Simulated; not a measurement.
Reactions of `CB1O[SiH2]1`.

Program: an electronic-structure code. Geometries: PBE0-D4/def2-TZVP. ΔE: electronic, gas phase. CCSD(T)/CBS adds triple-zeta CCSD(T) − MP2 to the extrapolated MP2 energy (def2 sets, frozen cores). Functionals use def2-TZVPP. Elements past krypton have def2 core potentials. For As, Cd, Ge, Sn outer-core shells are correlated without core-valence functions, which leaves a few kJ/mol of doubt a bond. Scalar relativity is left out up to krypton. Each species was taken in one conformer, which may not be the lowest.

```csv
reaction,CCSD(T)/CBS(def2) (eV)
`CB1O[SiH2]1` + `[F][Sn][SH]` → `FB1O[SiH2]1` + `[CH3][Sn][SH]`,0.15
`CB1O[SiH2]1` + `O[Si]([SiH3])(Cl)Cl` → `OB1O[SiH2]1` + `C[Si]([SiH3])(Cl)Cl`,?
`CB1O[SiH2]1` + `NC1O[SiH2]1` → `NB1O[SiH2]1` + `CC1O[SiH2]1`,-1.10
`CB1O[SiH2]1` + `C[N]([SiH3])[GeH3]` → `CB1O[SiH]1[GeH3]` + `CN[SiH3]`,-0.11
`CB1O[SiH2]1` + `[NH2][Cd][SH]` → `B1O[SiH2]1` + `C[S][Cd][NH2]`,?
`CB1O[SiH2]1` + `BNC` → `BN(C)C` + `B1O[SiH2]1`,0.82
`CB1O[SiH2]1` + `NB(N)Cl` → `ClB1O[SiH2]1` + `CB(N)N`,?
`CB1O[SiH2]1` + `N[AsH]O` → `CB1O[SiH]1N` + `O[AsH2]`,-0.68
`CB1O[SiH2]1` + `CBCO` → `CBCOC` + `B1O[SiH2]1`,0.96
`CB1O[SiH2]1` + digermane → `[GeH3][B]1O[SiH2]1` + `[CH3][GeH3]`,0.55
```

Problem. Fill in the missing values. (Best estimate.)

Solution. The program gave: `CB1O[SiH2]1` + `O[Si]([SiH3])(Cl)Cl` → `OB1O[SiH2]1` + `C[Si]([SiH3])(Cl)Cl`: -0.10 eV; `CB1O[SiH2]1` + `[NH2][Cd][SH]` → `B1O[SiH2]1` + `C[S][Cd][NH2]`: +0.88 eV; `CB1O[SiH2]1` + `NB(N)Cl` → `ClB1O[SiH2]1` + `CB(N)N`: +0.19 eV.

Largest T1 diagnostic: 0.017, for `B1O[SiH2]1`.

Wall-clock times of runs on species here (4 to 14 atoms): PBE0-D4/def2-TZVPP single point (29 runs), 0.5 to 20 s each; PBE0-D4/def2-TZVP vibrational analysis (25 runs), 10 s to 9.5 min each. They ran on 2 to 4 threads of various AMD EPYC, Arm Neoverse and Intel Xeon processors (where recorded). Some hosts were shared, and the program was a development build.
